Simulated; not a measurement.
Calculated with an electronic-structure code (gas phase, PBE0-D4/def2-TZVP geometries, no zero-point term in ΔE). CCSD(T)/CBS adds triple-zeta CCSD(T) − MP2 to the extrapolated MP2 energy (def2 sets, frozen cores). This one scheme is used for every species. DFT in def2-TZVPP. B3LYP here is the variant with VWN-RPA as its local correlation; programs differ in this. HSE06 is defined as in plane-wave codes. For Ga outer-core shells are correlated without core-valence functions, which leaves a few kJ/mol of doubt a bond. Scalar relativity is left out up to krypton. Each species was taken in one conformer, which may not be the lowest.

Reaction (ligand exchange at a Ga–O bond): `S[SiH](Cl)[O][GaH2]` + `N=CO` → `O/C=[N]/[GaH2]` + `O[SiH](S)Cl`

```
             level  ΔE (kcal/mol)  difference from CCSD(T)/CBS
       LDA (SPW92)            9.6                         -3.7
            PBE-D4           11.5                         -1.8
           PBE0-D4           12.5                         -0.8
          B3LYP-D4           13.5                          0.2
        r2SCAN0-D4           13.1                         -0.2
          HSE06-D4           12.5                         -0.8
           ωB97M-V           13.5                          0.2
              BLYP           11.2                         -2.1
              PBE0           11.7                         -1.6
           r2SCANh           12.5                         -0.8
     CCSD/def2-SVP           14.9                          1.6
    MP2/def2-QZVPP           13.0                         -0.3
SCS-MP2/def2-QZVPP           13.8                          0.5
      HF/CBS(def2)           15.7                          2.4
     MP2/CBS(def2)           12.7                         -0.6
    CCSD/CBS(def2)           13.6                          0.3
       CCSD(T)/CBS           13.3                            0
```

Largest T1 diagnostic among the species: 0.016.

Leaving LDA and LC-ωPBE aside and taking each functional with its dispersion term where it has one, the values, not all of them listed here, spread over 3.6 kcal/mol, from PBE-D4 to BHLYP-D4. LDA lies −1.1 kcal/mol from PBE without D4. From PBE to PBE0 (25 % exact exchange), in def2-TZVPP and without D4, ΔE moves by +1.1 kcal/mol.

CCSD(T)/CBS has its own doubt, a few kJ/mol and more with outer-core shells, so smaller differences from it don't rank the levels.

Wall times of runs on species here (6 to 9 atoms): PBE-D4/def2-TZVPP single point (4 runs), 0.9 to 3.1 s each on 2 to 4 threads; BHLYP-D4/def2-TZVPP single point (4 runs), 0.9 to 4.8 s each on 2 to 4 threads; B3LYP-D4/def2-TZVPP single point (4 runs), 1.1 to 7.5 s each on 2 to 4 threads; wB97M-V/def2-TZVPP single point (4 runs), 3.4 to 16 s each on 2 to 4 threads; PBE0-D4/def2-TZVP relaxation (4 runs), 8 s to 3 min each on 2 to 4 threads; CCSD(T)/def2-QZVPP single point, 9.2 min on 2 threads. They ran on various AMD EPYC and Arm Neoverse processors. The hosts were shared, and the program was a development build.
